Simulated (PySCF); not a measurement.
Several orderings of computed values.

Species are written as SMILES; each is one conformer at its optimised geometry, gas phase, non-relativistic unless stated. Electronic properties by PySCF.

Dipoles, sizes and rotational constants follow the conformer. The torsions of the flexible species, by atom-mapped SMILES:
- `[CH3:1][Si@@H:2]([PH2:3])[C:4]#[C:5][CH2:6][NH2:7]`: H–P3–Si2–C1 168°, H–P3–Si2–C1 76°, H–N7–C6–C5 58°, H–N7–C6–C5 -60°
- `[O:1]=[CH:2][c:3]1[s:4][n:5][n:6][c:7]1[SiH3:8]`: O1–C2–C3–S4 180°
- `[H]/[N:7]=[CH:6]/[CH:3]([CH:2]=[CH2:1])[CH:4]=[CH2:5]`: C1–C2–C3–C4 -119°, C2–C3–C4–C5 119°, C2–C3–C6–N7 59°
- `[CH3:1][O:2][CH:3]1[CH:4]=[CH:5][PH:6][CH:7]=[CH:8]1`: C1–O2–C3–C4 159°
- `[CH:1]#[C:2][CH2:3][P@@:4]1(=[O:5])[CH2:6][C@H:7]1[CH3:8]`: C2–C3–P4–O5 71°

The conformers of `C#C[C@@H]1CCCN1` and `N#CC1CCCC1` aren't listed.

**Question.** Rank by static isotropic polarisability, lowest first (wB97X-D/def2-SVPD at GFN2-xTB geometries).
A. `COC1C=CPC=C1`
B. `C[Si@@H](P)C#CCN`
C. `C#C[C@@H]1CCCN1`
D. `N#CC1CCCC1`
E. `[H]/N=C/C(C=C)C=C`
F. `O=Cc1snnc1[SiH3]`

**Answer.** D (69.8 au), C (73.3 au), E (80.6 au), F (93.9 au), A (96.9 au), B (112.5 au).

**Question.** Rank by dipole moment, highest first (wB97X-D/def2-SVPD at GFN2-xTB geometries).
A. `[H]/N=C/C(C=C)C=C`
B. `C#CC[P@@]1(=O)C[C@H]1C`
C. `[SiH3]c1c(C=O)snn1`
D. `C[Si@H](C#CCN)P`

**Answer.** B (4.32 D), C (2.64 D), A (1.71 D), D (0.65 D).

**Question.** Rank by HOMO energy, lowest first (wB97X-D/def2-SVPD at GFN2-xTB geometries).
A. `C[Si@@H](P)C#CCN`
B. `N#CC1CCCC1`
C. `P1C=CC(C=C1)OC`
D. `[H]/N=C/C(C=C)C=C`
E. `O=Cc1snnc1[SiH3]`

**Answer.** B (-10.95 eV), E (-9.80 eV), D (-9.18 eV), A (-8.88 eV), C (-8.44 eV).

**Question.** Rank by HOMO–LUMO gap, highest first (wB97X-D/def2-SVPD at GFN2-xTB geometries).
A. `[H]/N=C/C(C=C)C=C`
B. `C#C[C@@H]1CCCN1`
C. `COC1C=CPC=C1`
D. `O=CC1=C([SiH3])N=NS1`
E. `N#CC1CCCC1`
F. `C[Si@@H](P)C#CCN`

**Answer.** E (12.91 eV), B (10.80 eV), A (10.56 eV), F (10.38 eV), C (10.03 eV), D (8.31 eV).

**Question.** By how much do the two ends of that ranking differ?

**Answer.** By 4.60 eV, between `N#CC1CCCC1` and `O=Cc1snnc1[SiH3]`.

**Question.** Rank by lowest singlet excitation, highest first (TDDFT wB97X-D/def2-SVPD at GFN2-xTB geometries).
A. `C#C[C@@H]1CCCN1`
B. `O(C1C=CPC=C1)C`
C. `[H]/N=C/C(C=C)C=C`
D. `O=CC1=C([SiH3])N=NS1`

**Answer.** A (6.43 eV), B (5.76 eV), C (5.12 eV), D (3.45 eV).

**Question.** By how much do the two ends of that ranking differ?

**Answer.** By 2.98 eV, between `C#C[C@@H]1CCCN1` and `O=Cc1snnc1[SiH3]`.

**Question.** Rank by electronic spatial extent ⟨r²⟩ about the centre of nuclear charge, lowest first (wB97X-D/def2-SVPD at GFN2-xTB geometries).
A. `C=CC(C=C)/C=N/[H]`
B. `COC1C=CPC=C1`
C. `C#CC[P@@]1(=O)C[C@H]1C`
D. `C[Si@@H](P)C#CCN`

**Answer.** A (857 bohr²), C (1171 bohr²), B (1257 bohr²), D (1861 bohr²).

**Question.** Give the two extremes of that set in Å².

**Answer.** `[H]/N=C/C(C=C)C=C`: 240 Å²; `C[Si@@H](P)C#CCN`: 521 Å².

Timing: 7 timed runs behind this (TDDFT wB97X-D/def2-SVPD; inputs of 12 to 17 atoms) took 36 s to 1.7 min of wall time each (median 60 s), on one thread of Arm Neoverse N1 or Arm Neoverse V1 (where recorded). Some hosts were shared with other jobs, which can slow a run.
